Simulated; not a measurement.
C$_{2}$H$_{8}$FNSi, SMILES `C[SiH2]NCF`. Total charge 0; spin multiplicity 1.

Cartesian coordinates in Å:
```
C 1.1267 0.0139 -1.3906
Si -0.5879 -0.4964 -0.8707
N -0.6822 -0.5125 0.8662
C -0.1538 0.4901 1.6923
F -0.9148 1.6704 1.6782
H 1.3353 1.0517 -1.1204
H 1.8880 -0.6249 -0.9379
H 1.2166 -0.0649 -2.4771
H -1.5811 0.4118 -1.5122
H -0.9094 -1.8833 -1.3023
H -1.4623 -1.0011 1.2794
H -0.1215 0.1687 2.7361
H 0.8465 0.7764 1.3590
```

Q: Give the diagnostics of a CCSD(T)/def2-TZVPP run (frozen core). (An estimate is asked.)

A: The calculation gave: T1 = 0.0108, largest single amplitude 0.010, largest double 0.014, (T) share of the correlation energy 3.4 %, 9 CCSD cycles. The RHF solution is stable towards an unrestricted one. T1 lies under the customary mark of 0.02 for closed shells.
